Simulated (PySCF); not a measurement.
H3NSZn, singlet, at a GFN2-xTB geometry (such geometries of metal compounds can be far from the true shape).

PySCF was given this input:
```python
from pyscf import gto, scf, mcscf
import numpy

mol = gto.M(
    atom='''
Zn   -0.14342100    0.08704527   -0.39540710
N    -0.17542250    1.67194577   -1.34182713
H    -1.08555098    2.05340967   -1.56452657
H     0.35542999    1.70548826   -2.20225498
S     0.39242541   -0.99210269    1.49202678
H    -0.01809800   -2.20023359    1.14935591
''',
    basis='sto-3g',
    verbose=4,
)

mf = scf.RHF(mol)
mf.kernel()
mc = mcscf.CASSCF(mf, 4, 2)
mc.fix_spin_(ss=0.0)
mc.kernel()
occ = numpy.linalg.eigvalsh(mc.fcisolver.make_rdm1(mc.ci, mc.ncas, mc.nelecas))[::-1]
ss = mc.fcisolver.spin_square(mc.ci, mc.ncas, mc.nelecas)[0]
print('natural occupations', occ.round(4), ' <S^2>', round(ss, 4))
```

Task: What is the computed SCF-reference dipole moment (CASSCF(2,4)/STO-3G run with PySCF)?

Result: 1.24 D

Task: What is the computed natural occupations of the active orbitals (CASSCF(2,4)/STO-3G)?

Result: 1.37, 0.62, 0.00, 0.00. This is a strongly open-shell singlet, whereas zinc(II) with such ligands is expected to be closed-shell (occupations near 2 and 0). With a minimal basis and so small an active space, it shouldn't be read as real diradical character.

Task: Give the SCF-reference HOMO-LUMO gap at the level CASSCF(2,4)/STO-3G.

Result: 9.83 eV

Task: What number of basis functions does CASSCF(2,4)/STO-3G give?

Result: 35
